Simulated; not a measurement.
Results of a calculation; reference values are marked as such.
Q: All-electron atom: Cm48+ in [Kr] 4d10 4f2. Level of theory: scalar-relativistic Kohn-Sham, PBE, spin-polarised, spherical densities, finite nucleus; open shells are filled with parallel spins first (spin-orbit coupling, left out, can overturn this in heavy ions); Fermi nuclear charge, rms radius 5.8153 fm (a radial shooting solver on a logarithmic mesh with Libxc functionals). Some entries of the table are withheld. Estimate them.

| orbital | occ. | eigenvalue (hartree) | <r^2> (bohr^2) | <1/r> (bohr^-1) |
|---|---|---|---|---|
| 1s down | 1 | -4811.686 | 0.0002317 | 132.6 |
| 1s up | 1 | -4811.686 | 0.0002317 | 132.6 |
| 2s up | 1 | -981.1228 | 0.003441 | 31.29 |
| 2s down | 1 | -981.1176 | 0.003441 | 31.29 |
| 2p up | 3 | -817.8104 | 0.003148 | 25.51 |
| 2p down | 3 | -817.8053 | 0.003148 | 25.51 |
| 3s up | 1 | -311.1110 | 0.02180 | 11.56 |
| 3s down | 1 | -310.9684 | 0.02179 | 11.57 |
| 3p up | 3 | -266.0102 | 0.02365 | 9.956 |
| 3p down | 3 | -265.8565 | 0.02363 | 9.961 |
| 3d up | 5 | -229.8019 | 0.01967 | 9.180 |
| 3d down | 5 | -229.6833 | 0.01965 | 9.185 |
| 4s up | 1 | (1) | 0.09076 | 5.367 |
| 4s down | 1 | (2) | 0.09085 | 5.362 |
| 4p up | 3 | -117.8155 | 0.1030 | 4.753 |
| 4p down | 3 | -117.6404 | 0.1031 | 4.748 |
| 4d up | 5 | (3) | 0.1048 | 4.386 |
| 4d down | 5 | (4) | 0.1050 | 4.380 |
| 4f up | 2 | -90.48090 | 0.08882 | (5) |
| 4f down | 0 | -90.26224 | 0.08903 | (6) |

A: 
(1) 4s up eigenvalue (hartree): -133.6980
(2) 4s down eigenvalue (hartree): -133.5047
(3) 4d up eigenvalue (hartree): -103.5876
(4) 4d down eigenvalue (hartree): -103.4110
(5) 4f up <1/r> (bohr^-1): 4.114
(6) 4f down <1/r> (bohr^-1): 4.111

Run time: the run behind this took 0.19 s of wall time on one thread (processor not recorded).
